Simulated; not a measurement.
`BCC(F)Br` + NH₃ → `BCC(N)F` + HBr  (substitution at a C–Br bond)

Calculated with an electronic-structure code (gas phase, PBE0-D4/def2-TZVP geometries, no zero-point term in ΔE). CBS: MP2 limit from def2 TZ/QZ plus the TZ coupled-cluster correction, frozen cores. This one scheme is used for every species. DFT in def2-TZVPP. B3LYP here is the variant with VWN-RPA as its local correlation; programs differ in this. For Br outer-core shells are correlated without core-valence functions, which leaves a few kJ/mol of doubt a bond. Scalar relativity is left out up to krypton. One conformer a species, not always the lowest.

| level | ΔE (kcal/mol) | difference from CCSD(T)/CBS |
| --- | --- | --- |
| PBE-D4 | -3.8 | 0.3 |
| r2SCAN-D4 | -4.3 | -0.2 |
| PBE0-D4 | -4.8 | -0.7 |
| B3LYP-D4 | -4.5 | -0.4 |
| ωB97M-V | -5.3 | -1.2 |
| B2PLYP | -4.6 | -0.5 |
| PBE | -4.1 | 0.0 |
| HF/def2-TZVPP | -7.0 | -2.9 |
| HF/def2-QZVPP | -7.0 | -2.9 |
| SCS-MP2/def2-QZVPP | -3.7 | 0.4 |
| CCSD(T)/CBS | -4.1 | 0 |

Largest T1 diagnostic among the species: 0.011.

In def2-TZVPP, CCSD(T) changes the Hartree–Fock value by +2.3 kcal/mol (the triples alone add +0.6 kcal/mol) and MP2 changes it by +3.4 kcal/mol. From PBE to PBE0 (25 % exact exchange), in def2-TZVPP and without D4, ΔE moves by −1.0 kcal/mol.

CCSD(T)/CBS has its own doubt, a few kJ/mol and more with outer-core shells, so smaller differences from it don't rank the levels.

Wall-clock times of runs on species here (2 to 12 atoms): B97M-V/def2-TZVPP single point (2 runs), 1.2 to 1.4 s each on 2 threads; CCSD(T)/def2-TZVPP single point (4 runs), 0.89 s to 3.4 min each on 2 to 4 threads. They ran on various AMD EPYC and Arm Neoverse processors. The hosts were shared, so the times are rough. The program was a development build.
